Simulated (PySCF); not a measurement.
Screening by computed properties: pick the candidate that meets the target.

All species are isolated and taken at one optimised geometry, non-relativistic unless stated; the electronic structure was computed with PySCF and density fitting.

Dipoles, sizes and rotational constants follow the conformer. The torsions of the flexible species, by atom-mapped SMILES:
- `[CH3:1][NH:2][C:3](=[O:4])[C:5]#[C:6][C:7]([F:8])([F:9])[F:10]`: C1–N2–C3–O4 0°
- `[SH:1][c:2]1[cH:3][cH:4][cH:5][o:6]1`: H–S1–C2–C3 180°
- `[CH:1]#[C:2][c:3]1[o:4][cH:5][cH:6][c:7]1[CH:8]([F:9])[F:10]`: C6–C7–C8–F9 -62°

Problem. Wanted: HOMO–LUMO gap below 6 eV (PBE0/def2-SVPD) and static isotropic polarisability below 60 au (PBE0/def2-SVPD), at GFN2-xTB geometries. Which candidate meets both?
A. `CC=S` (C2H4S)
B. `Sc1ccco1` (C4H4OS)
C. `CNC(=O)C#CC(F)(F)F` (C5H4F3NO)
D. `C#CC1=C(C(F)F)C=CO1` (C7H4F2O)

Solution. A. Computed values:
```csv
species,HOMO–LUMO gap,static isotropic polarisability
CC=S (C2H4S),4.32 eV,47.4 au
C#CC1=C(C(F)F)C=CO1 (C7H4F2O),5.62 eV,86.7 au
Sc1ccco1 (C4H4OS),6.14 eV,69.2 au
CNC(=O)C#CC(F)(F)F (C5H4F3NO),6.48 eV,76.2 au
```

Problem. Wanted: electronic spatial extent ⟨r²⟩ about the centre of nuclear charge below 500 bohr² (PBE0/def2-SVPD) and HOMO energy above -6.8 eV (PBE0/def2-SVPD), at GFN2-xTB geometries. Which candidate meets both?
A. `CC=S` (C2H4S)
B. `C#CC1=C(C(F)F)C=CO1` (C7H4F2O)
C. `Sc1ccco1` (C4H4OS)
D. `CNC(=O)C#CC(F)(F)F` (C5H4F3NO)

Solution. A. Computed values:
```
                      species  electronic spatial extent ⟨r²⟩ about the centre of nuclear charge  HOMO energy
                 CC=S (C2H4S)                                                          261 bohr²     -6.54 eV
            Sc1ccco1 (C4H4OS)                                                          659 bohr²     -6.07 eV
C#CC1=C(C(F)F)C=CO1 (C7H4F2O)                                                         1383 bohr²     -6.98 eV
CNC(=O)C#CC(F)(F)F (C5H4F3NO)                                                         2197 bohr²     -8.22 eV
```

Timing: 4 timed runs behind this (TDDFT PBE0/def2-SVPD; inputs of 7 to 14 atoms) took 3.7 to 50 s of wall time each, on one thread of Arm Neoverse V1 or Intel Xeon Platinum 8488C (where recorded). Some hosts were shared with other jobs, which can slow a run.
